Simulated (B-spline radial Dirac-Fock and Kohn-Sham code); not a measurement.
Rn⁶⁺: scattering cross sections and density moments

System: Rn⁶⁺, [Xe] 4f14 5d10 6s2.

The computed values come from a radial finite-basis atomic code: relativistic Hartree-Fock (Dirac-Fock) wave functions, averaged over the configuration.

| Quantity | Value |
| --- | --- |
| Sum of ⟨r⟩ | 36.67 bohr |
| Sum of ⟨r²⟩ | 31.85 bohr² |
| Sum of ⟨1/r⟩ | 696.58 per bohr |
| Langevin diamagnetic susceptibility | -25.2 × 10⁻⁶ cm³/mol |
| Lamb shielding (α²/3)Σ⟨1/r⟩ | 12360 ppm |

Coherent scattering is the Thomson cross section weighted by f₀², without anomalous dispersion; incoherent scattering is Klein-Nishina weighted by S. The Lamb formula is the non-relativistic shielding expression. Electron correlation is left out.

```csv
hν (keV),coherent (b),incoherent (b),incoherent per electron (b)
1,4178,0.5268,0.00659
2,3964,1.801,0.0225
8.0478,2236,10.42,0.130
17.4793,1061,19.48,0.243
20,899.8,21.09,0.264
50,254.4,30.59,0.382
100,82.98,32.60,0.408
500,4.519,22.48,0.281
```

Incoherent scattering overtakes coherent scattering between 100 and 500 keV.
